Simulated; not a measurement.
Values are calculated unless marked as measured or tabulated.
All-electron atom: Pa+ in [Rn] 5f2 7s2 (the NIST ground configuration).

Level of theory: scalar-relativistic Kohn-Sham, exchange-only LDA, spin-unpolarised, spherical densities, finite nucleus; Fermi nuclear charge, rms radius 5.6995 fm (a radial shooting solver on a logarithmic mesh with Libxc functionals).

Energy parts (eV):
total: -739257.29
kinetic: 864414.71
electron-nucleus: -1867001.73
Hartree: 275278.16
exchange: -11948.42

Orbitals (lengths in bohr, moments of r in powers of bohr):
| orbital | occ. | eigenvalue (eV) | <1/r> | <r^2> | <r^4> |
|---|---|---|---|---|---|
| 1s | 2 | -112808.9 | 120.1 | 0.0002705 | 2.082e-07 |
| 2s | 2 | -21012.28 | 28.31 | 0.004046 | 0.00002866 |
| 2p | 6 | -17542.36 | 23.81 | 0.003593 | 0.00002575 |
| 3s | 2 | -5288.570 | 10.45 | 0.02591 | 0.001012 |
| 3p | 6 | -4322.074 | 9.178 | 0.02765 | 0.001196 |
| 3d | 10 | -3464.812 | 8.529 | 0.02300 | 0.0009216 |
| 4s | 2 | -1340.464 | 4.557 | 0.1201 | 0.02063 |
| 4p | 6 | -1024.365 | 4.021 | 0.1398 | 0.02851 |
| 4d | 10 | -700.2414 | 3.632 | 0.1529 | 0.03602 |
| 4f | 14 | -354.6451 | 3.286 | 0.1540 | 0.04261 |
| 5s | 2 | -299.9427 | 2.048 | 0.5199 | 0.3795 |
| 5p | 6 | -202.5805 | 1.768 | 0.6622 | 0.6278 |
| 5d | 10 | -98.9044 | 1.457 | 0.9359 | 1.330 |
| 6s | 2 | -51.7565 | 0.8729 | 2.537 | 9.232 |
| 6p | 6 | -28.4190 | 0.6962 | 3.869 | 22.34 |
| 7s | 2 | -8.9956 | 0.3305 | 16.11 | 379.8 |
| 5f | 2 | -8.3170 | 0.8623 | 3.093 | 22.84 |

The highest occupied level is 5f at -8.317 eV. The density falls to 0.001 e/bohr^3 at r = 5.05 bohr. Summed over all electrons, <r^2> = 86.31 bohr^2, which gives a Langevin (diamagnetic) susceptibility term of -68.4 x 10^-6 cm^3/mol. The electron density at the nucleus is 6.27e+06 e/bohr^3 (large components only).

Cost: the calculation behind this took 3.5 s of wall time on one thread (processor not recorded).
